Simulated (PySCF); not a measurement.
Intended: BrCl, charge +1, doublet, at a GFN2-xTB geometry (a state made from the parent by changing its charge; the spin is typed, not shown lowest), PBE0/def2-SVP run with PySCF.

Here is a job for PySCF.
```python
from pyscf import gto, scf, dft

mol = gto.M(
    atom='''
Cl   -0.00000000   -0.00000000   -1.39352932
Br    0.00000000    0.00000000    0.67685710
''',
    basis='def2-svp',
    charge=1,
    spin=1,
    verbose=3,
)

mf = dft.UKS(mol)
mf.xc = 'pbe0'
mf.max_cycles = 200
mf.conv_tol = 1e-2
mf.kernel()
```

The log (banner, timings and long lists left out):

```
<class 'pyscf.dft.uks.UKS'> does not have attributes  max_cycles

converged SCF energy = -3033.01561009323  <S^2> = 0.75224878  2S+1 = 2.0022475
```

Q: Find the mistake and give the fix.

A: mf.max_cycles is no attribute (max_cycle is), and conv_tol is loose. The run ends without an error, but with the wrong result: -3033.01561 Eh against -3033.01681 Eh for the correct input (0.75 kcal/mol). Mend: drop both lines.
```diff
 mf.xc = 'pbe0'
-mf.max_cycles = 200
-mf.conv_tol = 1e-2
 mf.kernel()
```
